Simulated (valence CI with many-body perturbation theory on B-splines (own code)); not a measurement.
**Run record, Lv95+**

Calculated by configuration interaction combined with many-body perturbation theory (CI+MBPT): three valence electrons over a frozen Dirac-Fock core [Ar], a basis of 5 s, 5 p, 3 d, 3 f functions for each j, with the one-electron correlation potential Σ1 (screened to all orders), the two-electron term Σ2, the three-electron term Σ3, Breit, model QED; selected single and double excitations, second order for the rest, scaled by the run's own slope (own B-spline code, finite nucleus).

Command, and the settings that its task file holds:

```sh
python run_cv.py task.json out
```

```
atom Lv  Z=116  mass_number=293  rms_radius_fm=6.1226
core [Ar]
valence 3d3
avg = 1
basis = S
breit = 1
cap = 10000
capref = 1200
cscale = 1
de = 0.0
dress = 0
eps = 2e-08
extrap = 1
h = 0.27
hh = 1
l2 = 3
lcore = 6
maxit = 60
n2 = 5
natural = 0
nlev = 20
nno = [2, 2, 1, 1, 0]
nroot = 26
nsp = [3, 3, 2, 2, 0]
pt2 = 1
qed = 1
rpa = 1
s1 = 1
s2 = 1
s3 = 1
screen = 1
tol = 2e-05
whole = 1
```

It took 8.9 s on 1 thread of Arm Neoverse V2, with other jobs on the host.

Log. The first blocks belong to the next ion, which gives the ionisation energy. Fields: 2J, parity (1 odd), roots, reference size, generating configurations, candidates as configurations/state functions, variational space P, stored matrix elements, Davidson steps; e2 is the range of second-order energies in hartree. The first line gives the box (bohr), its intervals, the orbitals and the steps of their self-consistent field. Window is the range of levels sought, series limit the energy at which the first omitted orbital would enter, core excitation an estimate of the first excitation out of the core, left out the lowest levels not solved, and shifts from estimates the range by which levels moved from their first estimate, all in cm⁻¹.

```
rmax 1.2 intervals 53 orbitals 27 references ['3d3', '3d2 4s', '3d2 4p'] scf 2 t 0.6
2J=4 par=0 roots 2 ref 42 generators 2 cand 115/115 P 142/142 nnz 0 it 0
2J=4 par=0 roots 2 ref 42 generators 2 cand 15/15 P 153/153 nnz 0 it 0
   second order: generators 2 cand 4/4 e2 -0.00000 -0.00000
2J=0 par=0 roots 2 ref 17 generators 2 cand 52/52 P 69/69 nnz 0 it 0
   second order: generators 2 cand 0/0 e2 -0.00000 -0.00000
reference levels 423, estimated 6, window 3468989 1/cm; series limit 82554997, core excitation 4336236
2J=3 par=0 roots 2 ref 36 generators 2 cand 200/452 P 269/624 nnz 0 it 0
2J=3 par=0 roots 2 ref 36 generators 3 cand 114/241 P 321/762 nnz 0 it 0
   second order: generators 3 cand 62/103 e2 -0.00000 -0.00000
left out: unestimated 5242590, estimated 4706871, shifts from estimates 0 to 0
operators 0.8
```

The Davidson iterations converged. The settings are bad on purpose, so the numbers may not be properties of the ion.

The last digits are not significant, and no measured levels were compared; by estimate large intervals hold to a few tenths of a per cent, small ones and those within an open d or f shell to about a per cent. The list stops below the first excitations out of the core. Only levels of the ground parity were solved; by the run's estimate the other parity begins above the list, which can be wrong where configurations are misplaced. The start configuration was taken from a lighter ion of the sequence.

| Quantity | Value |
| --- | --- |
| Valence energy | -1751.783 hartree |
| Ionisation energy | 15628 eV |
| Reference configurations for the orbitals | 3d3, 3d2 4s, 3d2 4p |
| Radial orbitals | 27 |
| Box radius | 1.194 bohr |
| Largest variational space | 762 |
| Lowest levels | (3d3/2^3) J=3/2 0.0 cm⁻¹ |

Levels are named by their leading jj configuration (3d3/2^4 stands for four electrons in 3d with j = 3/2), which in mixed levels can hold well under half, so a name can repeat and another be missing.
